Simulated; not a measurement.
Question: These are the eigenvalues of the occupied orbitals of an atom or ion with whole-number occupations (eV). All-electron calculation, scalar-relativistic Kohn-Sham, PBE, spin-polarised, spherical densities, finite nucleus; Fermi nuclear charge, rms radius of each element as measured or else 0.836 A^(1/3) + 0.57 fm. Program: a radial shooting solver on a logarithmic mesh with Libxc functionals.

| orbital | eigenvalue |
|---|---|
| 1s up | -108011.6 |
| 1s down | -108002.0 |
| 2s up | -24947.74 |
| 2s down | -24940.57 |
| 2p up | -22124.78 |
| 2p down | -22114.79 |
| 3s up | -10097.18 |
| 3s down | -10063.50 |
| 3p up | -9277.825 |

Which element is it, and in what charge state? The configuration may be excited. Open shells, if any, are filled with parallel spins first.

Answer: Z = 87, francium, charge +73: Fr73+ in [Ne] 3s2 3p2. The list shows which subshells hold electrons but not how many an open one holds; the 1s level, -3969.4 hartree, gives Z - s = 89.1 by -(Z - s)^2/2, which with screening and relativity narrows Z to a few neighbours, and the depths of the outer levels then fix element, charge and occupations together.

Cost: the run behind this took 0.12 s of wall time on one thread (processor not recorded).
